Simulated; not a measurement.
Starting geometry of a relaxation: [HOSi]+ (intended: SMILES [OH+]=[Si]), every atom displaced at random, sigma 0.10 A.

```xyz
3

O     -0.2294     0.0468    -0.0922
Si     1.3621    -0.0183     0.0654
H     -1.1327    -0.0284     0.0268
```
Charge +1, spin multiplicity 1.

The numbers are results of PBE/def2-TZVP, restricted, not measurements.

After 6 energy evaluations the energy has fallen by 15.10 kJ/mol and the intended bonds are there. The end point (C∞v): minimum.

Final geometry:
```xyz
3

O     -0.1932     0.0001    -0.0045
Si     1.3615     0.0007     0.0300
H     -1.1683    -0.0007    -0.0255
```

Bonds are judged by distance (1.2 times the sum of covalent radii, 1.32 for bridging hydrogen, 1.5 where pieces are held stiffly; atoms across a flat four-ring of two O, N, S or halogen bridges, and doubly bridged s-block atoms, are not joined).
